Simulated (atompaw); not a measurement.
**Cr: PAW (atompaw) pseudisation with LDA (PW92), scalar-relativistic reference atom.**

atompaw 4.2.0.5 was run on this input:

```
Cr 24
LDA-PW scalarrelativistic loggrid 1500 logderivrange -4 5 226
4 4 3 0 0 0
4 0 0
4 1 0
3 2 4
0 0 0
c
c
c
v
c
c
v
v
2
2.25 1.95 1.50 2.05
y
-0.25
n
y
-0.55
n
y
-1.1
n
modrrkj vanderbiltortho sinc
3 -0.5 troulliermartins
2.25
2.05
2.25
2.25
2.25
2.00
PWSCFOUT
UPFDX 0.0125d0 UPFXMIN -7.d0 UPFZMESH 24.d0
END
```

Command:

```bash
atompaw < Cr.input > Cr.log
```

Resulting log (summary file):

```
[... start of the log left out ...]
   Valence                  :     -103.21120220765977

 PAW parameters:
       lmax =            2
         rc =    2.2525581670206214
        irc =         1067
   rc_shape =    1.9579329732961110
    rc_vloc =    1.5038320128242695
    rc_core =    2.0572373585290786
   Vloc: Norm-conserving Troullier-Martins with l= 3;e=  -5.0000E-01
   Projector type: modified RKKJ projectors + Vanderbilt ortho.
   Sinc^2 compensation charge shape zeroed at   1.9579E+00

 Number of basis functions     6
 No.   n  nodes  l      Energy         Cp coeff         Occ
  1    4    3    0   -0.1378707E+01 -0.1726235E+01  0.0000000E+00
  2  999    4    0   -0.2500000E+00 -0.2421183E+00  0.0000000E+00
  3    4    2    1   -0.9882786E+00 -0.4387898E+01  0.0000000E+00
  4  999    3    1   -0.5500000E+00  0.1014733E+02  0.0000000E+00
  5    3    0    2   -0.1701046E+01  0.5372956E+01  0.4000000E+01
  6  999    1    2   -0.1100000E+01  0.5149009E+00  0.0000000E+00

 Eigenvalues of overlap operator (in the basis of projectors):
    1       -1.02268625E+01
    2       -2.43971073E-01
    3        4.82874064E+00
    4        8.47586604E+00
    5        3.39684443E+01
    6        6.19074430E+03

The overlap operator has at least one negative eigenvalue!
It might be not positive definite...
Program is stopping.
This probably means that your projectors are too similar
or that your PAW basis is incomplete.
Advice: try to change your input parameters (f.i. : reference energies).
```

The run stopped because the overlap operator built from these waves and projectors is not positive definite.

The run took about 1.9 s on one core of a shared server CPU.
